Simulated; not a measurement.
Results of a calculation; reference values are marked as such.
Species: Pa II. Configuration: [Rn] 5f1 7s2 7p1 (not the ground configuration).

Code: a radial shooting solver on a logarithmic mesh with Libxc functionals. Model: Dirac Kohn-Sham, LDA (Slater exchange, Perdew-Wang correlation), spin-unpolarised, spherical densities, finite nucleus; open shells fill j = l - 1/2 first; Fermi nuclear charge, rms radius 5.6995 fm.

Energy parts (eV):
| part | energy |
|---|---|
| total | -742117.01 |
| kinetic | 902133.10 |
| electron-nucleus | -1908248.33 |
| Hartree | 276364.81 |
| exchange-correlation | -12366.59 |

Orbitals (lengths in bohr, moments of r in powers of bohr; <r^-3> diverges for s and p1/2; r(max) is where P^2 peaks):
| orbital | occ. | eigenvalue (eV) | r(max) | <1/r> | <r^-3> | <r> |
|---|---|---|---|---|---|---|
| 1s1/2 | 2 | -112559.7 | 0.008297 | 120.0 | - | 0.01389 |
| 2s1/2 | 2 | -20949.66 | 0.04942 | 30.28 | - | 0.05754 |
| 2p1/2 | 2 | -20219.96 | 0.03533 | 30.27 | - | 0.04662 |
| 2p3/2 | 4 | -16598.83 | 0.04414 | 22.50 | 33930 | 0.05671 |
| 3s1/2 | 2 | -5278.475 | 0.1394 | 11.03 | - | 0.1498 |
| 3p1/2 | 2 | -4941.430 | 0.1290 | 10.95 | - | 0.1407 |
| 3p3/2 | 4 | -4109.754 | 0.1466 | 8.898 | 8372 | 0.1589 |
| 3d3/2 | 4 | -3564.064 | 0.1127 | 8.804 | 1489 | 0.1370 |
| 3d5/2 | 6 | -3394.157 | 0.1174 | 8.385 | 1153 | 0.1424 |
| 4s1/2 | 2 | -1344.355 | 0.3104 | 4.730 | - | 0.3260 |
| 4p1/2 | 2 | -1192.184 | 0.3062 | 4.625 | - | 0.3243 |
| 4p3/2 | 4 | -976.3160 | 0.3406 | 3.914 | 2194 | 0.3608 |
| 4d3/2 | 4 | -730.6163 | 0.3284 | 3.734 | 365.0 | 0.3580 |
| 4d5/2 | 6 | -690.7709 | 0.3384 | 3.587 | 275.1 | 0.3690 |
| 4f5/2 | 6 | -367.8619 | 0.2883 | 3.316 | 67.29 | 0.3597 |
| 4f7/2 | 8 | -357.5872 | 0.2927 | 3.260 | 63.06 | 0.3651 |
| 5s1/2 | 2 | -307.3670 | 0.6471 | 2.093 | - | 0.6824 |
| 5p1/2 | 2 | -248.5429 | 0.6664 | 1.983 | - | 0.7106 |
| 5p3/2 | 4 | -197.8823 | 0.7387 | 1.720 | 512.9 | 0.7900 |
| 5d3/2 | 4 | -111.2673 | 0.8019 | 1.497 | 69.94 | 0.8886 |
| 5d5/2 | 6 | -103.7652 | 0.8259 | 1.443 | 52.01 | 0.9168 |
| 5f5/2 | 1 | -15.4077 | 1.083 | 0.9286 | 5.648 | 1.424 |
| 5f7/2 | 0 | -14.5916 | 1.103 | 0.9076 | 5.179 | 1.457 |
| 6s1/2 | 2 | -58.1479 | 1.375 | 0.8953 | - | 1.489 |
| 6p1/2 | 2 | -40.7633 | 1.496 | 0.7988 | - | 1.652 |
| 6p3/2 | 4 | -31.8465 | 1.679 | 0.6937 | 87.99 | 1.865 |
| 7s1/2 | 2 | -11.5841 | 3.203 | 0.3586 | - | 3.536 |
| 7p1/2 | 1 | -7.8059 | 3.767 | 0.2998 | - | 4.196 |
| 7p3/2 | 0 | -6.5700 | 4.235 | 0.2671 | 12.50 | 4.683 |

The highest occupied level is 7p1/2 at -7.806 eV. The configuration is held as typed, so some empty levels lie below it. The electron density at the nucleus is 5.699e+06 e/bohr^3. The density falls to 0.001 e/bohr^3 at r = 5.31 bohr. Summed over all electrons, <r^2> = 96.17 bohr^2, which gives a Langevin (diamagnetic) susceptibility term of -76.2 x 10^-6 cm^3/mol.

Time and hardware: the calculation behind this took 0.22 s of wall time on one thread (processor not recorded).
